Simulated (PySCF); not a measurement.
## Worked example: chemical shift, span and skew from a shielding tensor

B(F)3(HOMe) (CH4BF3O), SMILES OC.B(F)(F)F (of its parts, which are bonded in the computed structure), neutral, multiplicity 1. Atoms are numbered in the order given.

```xyz
10

B      0.2073     0.5582    -0.2457
F      1.3366     0.6278    -0.9886
F      0.1909     1.2224     0.9297
F     -0.9575     0.5879    -0.9481
C     -0.9042    -1.5789     0.9019
O      0.2863    -1.0741     0.2700
H     -1.7492    -1.5721     0.1988
H     -1.1074    -0.8942     1.7333
H     -0.7079    -2.5886     1.2865
H      0.5333    -1.6129    -0.4985
```
Charge 0, spin multiplicity 1.

Geometry: r2SCAN-D4/def2-SVP. The structure was generated by enumeration; whether it is a known compound was not checked.

GIAO shieldings from PBE/pcSseg-1 in PySCF, non-relativistic, no solvent. The symmetric part of the tensor of C5 has the principal values 92.1, 100.8, 180.0 ppm. The same nucleus in TMS has σ = 182.0 ppm at this level (PySCF, at its B3LYP-D3(BJ)/def2-TZVP geometry).

Problem. Work out the isotropic shielding, the ¹³C shift against TMS, the span and the skew.

Solution. 
σ(iso) = (σ11 + σ22 + σ33)/3 = 124.3 ppm. δ = σ(ref) − σ(iso) = 182.0 − (124.3) = 57.7 ppm.
Span Ω = σ33 − σ11 = 87.9 ppm. Skew κ = 3(σ(iso) − σ22)/Ω = 0.80. Tumbling in solution averages the tensor to δ; in a static solid the shielding alone would spread this spin-1/2 line over Ω.
